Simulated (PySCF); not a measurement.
States of one metal complex from SC-NEVPT2 in the d shell, PySCF, above the ground state:

```
2S+1  degeneracy  energy / cm⁻¹  f (electric dipole)
   2           2              0                    –
   2           1           6458              1.5e-04
   2           2           8632              5.1e-05
```

Problem. Which of these complexes, all computed at model or optimised geometries, gave the data?
A. [Cu(NCH)6]2+ (d9, octahedral)
B. [Ag(NCH)3]2+ (d9, trigonal planar)
C. [MoF6]- (d1, octahedral)
D. NbF4 (d1, tetrahedral)

Solution. B. [Ag(NCH)3]2+ (d9, trigonal planar) has 2E', then 2A1' at 6458, 2E'' at 8632 cm⁻¹ (NEVPT2). The others: [MoF6]- (d1, octahedral) has 2T2g, then 2Eg at 36673 cm⁻¹ (NEVPT2); NbF4 (d1, tetrahedral) has 2A1 (from 2E), then 2B1 (from 2E) at 10997, 2E (from 2T2) at 13689 cm⁻¹ (NEVPT2); [Cu(NCH)6]2+ (d9, octahedral) has 2Eg, then 2T2g at 7840 cm⁻¹ (NEVPT2).

The d shell alone is too small an active space for [MoF6]- (an active orbital has only 0.63 squared overlap with the free ion's shell): its levels, fitted parameters, g values and moments show what this model gives and aren't sound predictions.

The d shell alone is too small an active space for NbF4 (an active orbital has only 0.60 squared overlap with the free ion's shell): its levels, fitted parameters, g values and moments show what this model gives and aren't sound predictions.

On [Ag(NCH)3]2+: The geometry is a model, and the complex may not exist in this form. NEVPT2 lifts 2E'' from 6814 to 8632 cm⁻¹; on the d shell alone such lifts tend to overshoot.

Run times: 4 timed runs behind this (inputs of 5 to 19 atoms) took 5.6 to 35 s of wall time each, on one thread of Arm Neoverse V1 or Arm Neoverse V2. The hosts were shared with other jobs.
